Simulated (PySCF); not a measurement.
Species: In(OCMe2)H3, C3H9InO.
Geometry (PBE0-D3(BJ)/def2-SVP, Å), atoms numbered from 1 in this order:
```xyz
14
C3H9InO angstrom
In    -0.528   -1.084   -2.382
O     -0.483   -0.920   -0.012
C     -0.022   -0.019    0.674
C     -0.077   -0.113    2.165
C      0.604    1.190    0.052
H      0.940   -0.030    2.581
H     -0.649    0.739    2.566
H     -0.538   -1.058    2.475
H     -0.121    1.651   -0.638
H      1.452    0.864   -0.572
H      0.946    1.927    0.789
H      1.208   -0.964   -2.553
H     -1.431    0.393   -2.619
H     -1.320   -2.620   -2.484
```

The closed-shell ground state was solved at several levels (PySCF, density fitting, gas phase). Atoms past krypton carry effective core potentials; spin–orbit coupling is left out.

| level | basis functions | total energy (Eh) | HOMO (eV) | LUMO (eV) | gap (eV) | dipole (D) |
| --- | --- | --- | --- | --- | --- | --- |
| PBE0/pcSseg-1 (def2-TZVP on In) | 163 | -384.8136 | -7.29 | -1.55 | 5.74 | 5.51 |
| KT2/pcSseg-1 (def2-TZVP on In) | 163 | -389.3270 | -6.19 | -2.61 | 3.58 | 5.36 |

Estimate the row for CAM-B3LYP/def2-SVPD, a basis of 187 functions; the other rows only guide the guess.

Total energy -384.8090 Eh, HOMO -8.63 eV, LUMO -0.40 eV, gap 8.23 eV, dipole 5.61 D.

Over all these levels, which gives the widest orbital gap and which the narrowest?

CAM-B3LYP/def2-SVPD (range-separated hybrid) has the widest, 8.23 eV, and KT2/pcSseg-1 (def2-TZVP on In) (GGA) the narrowest, 3.58 eV. Functional and basis both differ between the two, so the spread mixes both effects.

How far do the dipole and the HOMO energy spread over the levels?

The dipole runs from 5.36 to 5.61 D (mean 5.49 D) and the HOMO from -8.63 to -6.19 eV.

One conformer stands for the species.

Wall times with 14 atoms in the input: PBE0/pcSseg-1 In:def2-TZVP NMR shielding, 25 s; KT2/pcSseg-1 In:def2-TZVP NMR shielding, 28 s; TDDFT CAM-B3LYP/def2-SVPD, 2.4 min. They ran on one thread of Arm Neoverse V1. The times give a sense of scale, and aren't a controlled comparison. The hosts were shared with other jobs, which can slow a run.
